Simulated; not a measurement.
`C[SiH2]B(F)S`. Charge 0, multiplicity 1.

```xyz
11

C    -0.370   -1.160   -0.899
Si   -0.896    0.390    0.018
B     0.639    1.248    1.034
F     0.437    2.357    1.739
S     2.325    0.609    1.066
H     0.410   -0.938   -1.632
H    -1.215   -1.597   -1.435
H     0.012   -1.916   -0.208
H    -1.982    0.065    0.987
H    -1.445    1.390   -0.943
H     2.086   -0.448    0.274
```

List the harmonic frequencies (cm⁻¹, unscaled) at PBE0-D4/def2-TZVP. (Estimate.)

The program gave: 42, 115, 172, 254, 289, 292, 428, 450, 501, 659, 674, 726, 809, 872, 883, 930, 976, 1275, 1288, 1455, 1456, 2198, 2200, 2724, 3049, 3132, 3137.

Is this a minimum?

Yes, all 27 modes are real.

Give the ideal-gas thermochemistry at 298.15 K and 1 bar (rigid rotor, harmonic oscillator; point group Cs, symmetry number 1).

Zero-point energy 185.3 kJ/mol; H(298) − E = 208.3 kJ/mol; entropy 365.5 J/(mol·K), of which translation 167.3, rotation 116.6, vibration 81.7; G(298) − E = 99.3 kJ/mol. Modes under 100 cm⁻¹ are hindered rotations or soft bends, so the harmonic entropy is rough.

And at 400, 500, 600, 800 and 1000 K?


```tsv
T (K)	H − E (kJ/mol)	S (J/mol/K)	G − E (kJ/mol)
400	221.6	403.8	60.1
500	236.6	437.2	18.0
600	253.1	467.3	-27.3
800	289.6	519.6	-126.1
1000	329.5	564.1	-234.6
```

Rotational constants (cm⁻¹)?

0.1302, 0.06456, 0.04417.

Wall-clock times of runs on this molecule (11 atoms): PBE0-D4/def2-TZVP relaxation, 38 s; PBE0-D4/def2-TZVP vibrational analysis, 2.4 min. They ran on 4 threads of Arm Neoverse V1. The hosts were shared, and the program was a development build.
